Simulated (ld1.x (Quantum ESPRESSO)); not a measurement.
**Building the TM potential for Ca (Z = 20) (PW91, scalar-relativistic).**

Input for ld1.x (Quantum ESPRESSO) 7.5:

```
&input
   title='Ca', zed=20., rel=1, dft='PW91', iswitch=3,
   config='[Ar] 3d0 4s2 4p0',
   nld=3, rlderiv=4.45, eminld=-2.0, emaxld=5.0, deld=0.02
 /
 &inputp
   pseudotype=2, tm=.true., lloc=2,
   nlcc=.true., rcore=2.30,
   file_pseudopw='Ca.UPF', file_wfcaegen='ae.wfc', file_wfcncgen='nc.wfc', file_beta='beta', file_chi='chi'
 /
3
4S  1  0   2.00   0.00  3.75  3.75  0.0
4P  2  1   0.00   0.00  4.10  4.10  0.0
3D  3  2   0.00   0.00  2.65  2.65  0.0
 &test
   configts(1)='3d0 4s2 4p0'
 /
```

Command:

```bash
ld1.x < Ca.in > Ca.out
```

Resulting log (shortened: banner, matrices, multipoles, cross overlaps and the repeated all-electron block are left out):

```
Program LD1 v.7.5
     --------------------------- All-electron run ----------------------------

     Ca
     scalar relativistic calculation

     atomic number is 20.00
     dft =PW91   lsd =0 sic =0 latt =0  beta=0.20 tr2=1.0E-14
     Exchange-correlation= PW91
                           (   1   4   2   2   0   0   0)
     mesh =1169 r(mesh) =  99.90979 a.u. xmin = -7.00 dx = 0.01250
     1 Ry =  13.60569312 eV, c = 137.03599908

     n l     nl                  e(Ry)          e(Ha)          e(eV)
     1 0     1S 1( 2.00)      -290.3680      -145.1840     -3950.6574
     2 0     2S 1( 2.00)       -30.4660       -15.2330      -414.5104
     2 1     2P 1( 6.00)       -24.6234       -12.3117      -335.0189
     3 0     3S 1( 2.00)        -3.4635        -1.7317       -47.1233
     3 1     3P 1( 6.00)        -2.0627        -1.0313       -28.0644
     3 2     3D 1( 0.00)        -0.1471        -0.0735        -2.0012
     4 0     4S 1( 2.00)        -0.2791        -0.1395        -3.7970
     4 1     4P 1( 0.00)        -0.1053        -0.0526        -1.4326

     final scf error:  3.7E-15 reached in  28 iterations

     Etot =   -1361.101329 Ry,    -680.550665 Ha,  -18518.726996 eV

     Ekin =    1370.307953 Ry,     685.153977 Ha,   18643.989495 eV
     Encl =   -3232.094224 Ry,   -1616.047112 Ha,  -43974.882159 eV
     Eh   =     573.110055 Ry,     286.555028 Ha,    7797.559541 eV
     Exc  =     -72.425114 Ry,     -36.212557 Ha,    -985.393873 eV

     normalization and overlap integrals

     s(1S/1S) =  1.000000  <r> =   0.0768  <r2> =    0.0079  r(max) =   0.0500
     s(2S/2S) =  1.000000  <r> =   0.3644  <r2> =    0.1573  r(max) =   0.2987
     s(2P/2P) =  1.000000  <r> =   0.3278  <r2> =    0.1330  r(max) =   0.2477
     s(3S/3S) =  1.000000  <r> =   1.1558  <r2> =    1.5424  r(max) =   0.9918
     s(3P/3P) =  1.000000  <r> =   1.2706  <r2> =    1.9064  r(max) =   1.0427
     s(3D/3D) =  1.000000  <r> =   2.3627  <r2> =    7.8882  r(max) =   1.2735
     s(4S/4S) =  1.000000  <r> =   4.0149  <r2> =   18.5242  r(max) =   3.3763
     s(4P/4P) =  1.000000  <r> =   5.4447  <r2> =   34.5428  r(max) =   4.3897

     ------------------------ End of All-electron run ------------------------

     --------------------- Generating NC pseudopotential ---------------------

      Generating local pot.: lloc=2, matching radius rcloc =   2.6500

      Computing core charge for nlcc:

       r > 2.32 : true rho core
       r < 2.32 : rho core = a sin(br)/r    a=   0.81  b=   1.18

      Integrated core pseudo-charge :   1.97

      Wfc   4S  rcut= 3.778  Using Troullier-Martins method

      Wfc   4P  rcut= 4.073  Using Troullier-Martins method

     ------------------- End of pseudopotential generation -------------------

     Computing logarithmic derivative in   4.47290
     Computing logarithmic derivative in   4.47290
     Computing the partial wave expansion
     R is outside the sphere for l=    0 j= 0.00
     R is outside the sphere for l=    1 j= 0.00
       no projector for channel:   2

     ---------------------- Testing the pseudopotential ----------------------

     Ca
     scalar relativistic calculation

     atomic number is 20.00   valence charge is  2.00
     dft =PW91   lsd =0 sic =0 latt =0  beta=0.20 tr2=1.0E-14
     mesh =1169 r(mesh) =  99.90979 xmin = -7.00 dx = 0.01250

     n l     nl             e AE (Ry)        e PS (Ry)    De AE-PS (Ry)
     3 2     3D   1( 0.00)       -0.14708       -0.14708       -0.00000
     1 0     4S   1( 2.00)       -0.27907       -0.27907        0.00000
     2 1     4P   1( 0.00)       -0.10529       -0.10529        0.00000

     eps = 3.8E-15  iter =  5

     Etot =   -1361.101329 Ry,    -680.550665 Ha,  -18518.726996 eV
     Etotps =    -2.458186 Ry,      -1.229093 Ha,     -33.445329 eV

     Ekin =       0.303771 Ry,       0.151885 Ha,       4.133009 eV
     Encl =      -2.421353 Ry,      -1.210676 Ha,     -32.944182 eV
     Ehrt =       0.898481 Ry,       0.449240 Ha,      12.224456 eV
     Ecxc =      -1.750029 Ry,      -0.875014 Ha,     -23.810353 eV
     (Ecc =      -1.117797 Ry,      -0.558899 Ha,     -15.208408 eV)
     Epseu=       0.510943 Ry,       0.255472 Ha,       6.951740 eV

     ---------------------- End of pseudopotential test ----------------------
```

Note: ghost states, extra bound levels that the all-electron valence spectrum of the same l lacks: s at -48.2 eV, p at -11.8 eV. A true bound ghost makes a file unfit for plane-wave use.

Generation and configuration tests took about 1.3 s on one core of a shared server CPU.
